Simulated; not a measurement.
Input:

Input:
```yaml
crystal:
  periodic: [false, false, false]
  atoms:
    - {symbol: C, position_ang: [2.66286446, 0.34269876, 0.72994857]}
    - {symbol: C, position_ang: [1.36628032, 0.69048784, -0.00281628]}
    - {symbol: C, position_ang: [0.46717714, -0.51889101, -0.28901923]}
    - {symbol: C, position_ang: [-0.78240713, -0.16962723, -1.09025184]}
    - {symbol: C, position_ang: [-2.06617692, -0.04386702, -0.70109897]}
    - {symbol: C, position_ang: [-2.40085292, -0.30464569, 0.75783816]}
    - {symbol: H, position_ang: [3.27952668, 1.22680918, 0.92668646]}
    - {symbol: H, position_ang: [2.45003604, -0.13455089, 1.69152624]}
    - {symbol: H, position_ang: [3.26547690, -0.36025809, 0.14607334]}
    - {symbol: H, position_ang: [0.79128812, 1.41550858, 0.58146754]}
    - {symbol: H, position_ang: [1.60216700, 1.18838956, -0.95096172]}
    - {symbol: H, position_ang: [0.20361131, -0.98384751, 0.66693229]}
    - {symbol: H, position_ang: [1.07213245, -1.26328082, -0.83335581]}
    - {symbol: H, position_ang: [-0.52917917, 0.02859932, -2.14361712]}
    - {symbol: H, position_ang: [-1.58767510, -0.62698752, 1.45230286]}
    - {symbol: H, position_ang: [-2.83985862, 0.59938086, 1.20229952]}
    - {symbol: H, position_ang: [-3.18883547, -1.06669653, 0.83304373]}
basis:
  gaussian:
    orbitals: def2-TZVPD
hamiltonian:
  xc: {name: B2PLYP}
total_charge: -1
magnetization: {spin_polarized: false}
correlation: {electrons: outside_noble_gas}
```

Problem. What final total energy does it print?

Solution. -235.02863 Eh (B2PLYP/def2-TZVPD). The basis has 321 functions.

It need not be the lowest isomer of its formula. Whether it binds its extra electron was not tested at this geometry.
